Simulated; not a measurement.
Ideal-gas functions of CH5Al2F (`[CH3][AlH][AlH][F]`) at 400 K and 1 bar, from a frequency run at PBE0-D4/def2-TZVP.

Molar mass 90.01 g/mol, point group C1 (symmetry number 1), electronic degeneracy 1, moments of inertia 51.87, 311.815, 325.788 u Å². Harmonic wavenumbers (cm⁻¹, unscaled): 18, 31, 108, 133, 322, 378, 404, 541, 601, 642, 661, 761, 811, 1212, 1433, 1440, 1872, 1892, 3030, 3101, 3137.

Use S(trans) = R[1.5 ln M + 2.5 ln T − 1.1517]; rotational temperatures θ = 24.2544 K / I; S(rot) = R[ln(√π/σ · √(T³/θAθBθC)) + 1.5]; for each mode x = 1.438777 ν̃/T, S = R[x/(eˣ − 1) − ln(1 − e⁻ˣ)] and H = RT x/(eˣ − 1); 1 cm⁻¹ = 0.0119627 kJ/mol; R = 8.31446 J/(mol·K).

Problem. By hand: the entropy, in J/(mol·K).

Solution. Translation 171.1. Rotation: θ = 0.4676, 0.0778, 0.0744 K, giving 116.5. Vibration, mode by mode: 31.08, 26.56, 16.23, 14.52, 7.54, 6.37, 5.90, 3.98, 3.36, 2.99, 2.83, 2.13, 1.85, 0.58, 0.30, 0.29, 0.08, 0.07, 0.00, 0.00, 0.00, in all 126.7. Electronic 0.0. Sum 414.3 J/(mol·K).

Problem. By hand: H − E and G − E in kJ/mol, counted from the electronic energy.

Solution. Zero-point energy ½ × 22528 × 0.0119627 = 134.7; thermal vibration 21.8; translation, rotation and pV give 4 RT = 13.3. H − E = 169.8 kJ/mol, and G − E = 169.8 − 400 × 414.3/1000 = 4.1 kJ/mol.

Vibration gives 31 % of the entropy, 88.4 J/(mol·K) of it from the modes under 150 cm⁻¹: soft modes count most, and the harmonic formula is weakest for them. The sum counts one conformer and one mirror image; others add a mixing term.

Wall times of runs on this molecule (9 atoms): PBE0-D4/def2-TZVP vibrational analysis, 2.3 min; PBE0-D4/def2-TZVP relaxation, 5.3 min. They ran on 2 threads of Arm Neoverse V1. The hosts were shared, and the program was a development build.
